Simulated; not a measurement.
C$_{2}$H$_{6}$AsNSi, SMILES `C#CN[AsH][SiH3]`. Total charge 0; spin multiplicity 1.

Cartesian coordinates in Å:
```
C 2.856 -0.861 0.590
C 1.656 -0.904 0.672
N 0.325 -0.992 0.731
As -0.640 -0.957 -0.885
Si -1.406 1.294 -0.748
H 3.917 -0.835 0.534
H -0.096 -0.547 1.534
H -1.929 -1.489 -0.263
H -1.819 1.613 0.646
H -0.301 2.201 -1.148
H -2.563 1.479 -1.664
```

What are the harmonic wavenumbers in cm⁻¹ at PBE0-D4/def2-TZVP (finite differences of forces, unscaled)? (Estimate.)

The program gave: 30, 109, 128, 151, 347, 383, 418, 433, 455, 506, 527, 673, 694, 706, 815, 871, 928, 942, 1145, 1328, 2191, 2208, 2225, 2241, 2245, 3496, 3583.

Is this a minimum?

Yes, all 27 modes are real.

Give the ideal-gas thermochemistry at 298.15 K and 1 bar (rigid rotor, harmonic oscillator; point group C1, symmetry number 1).

Zero-point energy 178.1 kJ/mol; H(298) − E = 202.4 kJ/mol; entropy 382.5 J/(mol·K), of which translation 171.1, rotation 117.9, vibration 93.6; G(298) − E = 88.4 kJ/mol. Modes under 100 cm⁻¹ are hindered rotations or soft bends, so the harmonic entropy is rough.

Wall times of runs on this molecule (11 atoms): PBE0-D4/def2-TZVP relaxation, 49 s; PBE0-D4/def2-TZVP vibrational analysis, 5.2 min. They ran on 4 threads of AMD EPYC 7R43. The hosts were shared, so the times are rough. The program was a development build.
